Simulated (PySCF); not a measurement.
Precursor series metal swap MX4 OCH3. All species are isolated molecules in the gas phase. One relaxed conformer stands for each flexible species; it need not be the lowest. In the def2 sets, heavy atoms carry core potentials. All members: neutral, multiplicity 1. Level: B3LYP-D3(BJ)/def2-TZVP // BP86-D3(BJ)/def2-SVP (PySCF), beside PBE-D3(BJ)/def2-TZVP // BP86-D3(BJ)/def2-SVP (PySCF) at the same geometries. B3LYP has the VWN-RPA correlation part, as in Gaussian.  Orbital energies are measured against the vacuum level.

```json
[
 {"species": "[Cr(=O)2(OCH3)2]", "HOMO, PBE (eV)": "-7.18", "HOMO, B3LYP-D3(BJ) (eV)": "-8.44"},
 {"species": "[Mo(=O)2(OCH3)2]", "HOMO, PBE (eV)": "-7.05", "HOMO, B3LYP-D3(BJ) (eV)": "-8.39"},
 {"species": "[W(=O)2(OCH3)2]", "HOMO, PBE (eV)": "-6.90", "HOMO, B3LYP-D3(BJ) (eV)": "-8.22"},
 {"species": "[W(=O)(OCH3)4]", "HOMO, PBE (eV)": "-6.67", "HOMO, B3LYP-D3(BJ) (eV)": "-7.99"},
 {"species": "[V(=O)(OCH3)3]", "HOMO, PBE (eV)": "-6.42", "HOMO, B3LYP-D3(BJ) (eV)": "-7.69"},
 {"species": "[Zr(OCH3)4]", "HOMO, PBE (eV)": "-6.01", "HOMO, B3LYP-D3(BJ) (eV)": "withheld"}
]
```

Question: Fit y = a + b·x, y being the HOMO at the first level, to the 5 complete rows by least squares, with x = the PBE value in eV. Give a, b and the rms residual, and predict the withheld value.

Answer: Means of the 5 rows: x̄ = -6.844, ȳ = -8.146 eV. Σ(x − x̄)² = 0.36852 and Σ(x − x̄)(y − ȳ) = 0.37368, so b = 1.014 and a = ȳ − b·x̄ = -1.206 eV. The rms residual is 0.031 eV. At x = -6.01 the line gives -7.30 eV, outside the range of the fitted rows. The run for [Zr(OCH3)4] gave -7.29 eV, so the line is off by 0.01 eV, within twice the rms residual.

Codes: PySCF.
